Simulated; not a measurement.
The numbers below are computed, except where a source is named.
Cm III, configuration [Hg] 5f8 6p4 6f2 (not the ground configuration). Level of theory: scalar-relativistic Kohn-Sham, LDA (Slater exchange, VWN5 correlation), spin-polarised, spherical densities, point nucleus; open shells are filled with parallel spins first (spin-orbit coupling, left out, can overturn this in heavy ions) (a radial shooting solver on a logarithmic mesh with Libxc functionals).

Local quantities along the radius. ELF = 1/(1 + alpha^2) is the electron localisation function; alpha = (tau - tau_W)/tau_unif compares the Pauli kinetic energy density with that of the uniform gas (summed over spins); s = |grad rho|/(2 (3 pi^2)^(1/3) rho^(4/3)) is the reduced gradient; r v_xc is r times the local exchange-correlation potential of spin up (hartree bohr). tau is taken from the large components.

| r (bohr) | ELF | alpha | s | r v_xc |
|---|---|---|---|---|
| 0.0008604 | 1.000 | 0.01857 | 1.030 | -0.1152 |
| 0.001194 | 1.000 | 0.02212 | 0.8793 | -0.1470 |
| 0.001658 | 0.999 | 0.02762 | 0.7743 | -0.1858 |
| 0.00232 | 0.999 | 0.03698 | 0.7057 | -0.2335 |
| 0.003221 | 0.997 | 0.05349 | 0.6722 | -0.2869 |
| 0.004471 | 0.993 | 0.08621 | 0.6694 | -0.3448 |
| 0.006257 | 0.974 | 0.1618 | 0.6969 | -0.4036 |
| 0.008686 | 0.893 | 0.3469 | 0.7412 | -0.4538 |
| 0.01206 | 0.613 | 0.7939 | 0.7432 | -0.4941 |
| 0.01674 | 0.347 | 1.372 | 0.5680 | -0.5417 |
| 0.02342 | 0.445 | 1.117 | 0.3152 | -0.6375 |
| 0.03251 | 0.705 | 0.6462 | 0.3069 | -0.7701 |
| 0.04514 | 0.702 | 0.6520 | 0.4347 | -0.8696 |
| 0.06266 | 0.396 | 1.235 | 0.4307 | -0.9145 |
| 0.08768 | 0.484 | 1.032 | 0.2035 | -1.048 |
| 0.1217 | 0.702 | 0.6520 | 0.3283 | -1.208 |
| 0.169 | 0.378 | 1.283 | 0.4236 | -1.205 |
| 0.2346 | 0.517 | 0.9668 | 0.1554 | -1.350 |
| 0.3282 | 0.695 | 0.6626 | 0.3898 | -1.477 |
| 0.4556 | 0.318 | 1.463 | 0.5082 | -1.305 |
| 0.6325 | 0.580 | 0.8504 | 0.2837 | -1.384 |
| 0.8851 | 0.553 | 0.8993 | 0.4876 | -1.420 |
| 1.229 | 0.454 | 1.097 | 0.5619 | -1.344 |
| 1.706 | 0.495 | 1.010 | 0.8358 | -1.199 |
| 2.368 | 0.148 | 2.398 | 1.599 | -0.8901 |
| 3.313 | 0.021 | 6.853 | 0.9457 | -0.7067 |
| 4.599 | 0.055 | 4.134 | 0.7344 | -0.7905 |
| 6.385 | 0.037 | 5.085 | 1.815 | -0.7235 |
| 8.863 | 0.005 | 14.49 | 5.397 | -0.4519 |
| 12.4 | 0.000 | 130.9 | 25.50 | -0.1644 |

On this mesh the ELF has minima near r = 0.017, 0.074, 0.20, 0.46 bohr, which separate the shells, and maxima near 0.038 (0.75), 0.12 (0.70), 0.33 (0.69), 0.75 (0.64), 1.4 (0.50).

Time and hardware: the run behind this took 0.37 s on one thread (processor not recorded).
